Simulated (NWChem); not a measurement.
|  | SMILES | formula | geometry optimised at |
|---|---|---|---|
| A | O[Si@@H](F)[SiH2]Cl | Si2H4OClF | PBE0/def2-SVP |
| B | [CH3][W](=[O])(=[O])[OH] | CH4O3W | PBE0/def2-SVP |
| C | [O]=[Ta]([OH])([Cl])[Cl] | TaHO2Cl2 | PBE0/def2-SVP |
| D | [NH2][Pb][OH] | PbNH3O, singlet | PBE0/def2-SVP |

Problem. Rank by dipole moment, lowest first, as NWChem gives it at PBE/def2-SVP; def2 core potentials past Kr. Flexible species stand in one conformer each, which need not be the lowest.

Solution. A (1.47 D), D (2.27 D), C (2.63 D), B (3.42 D)
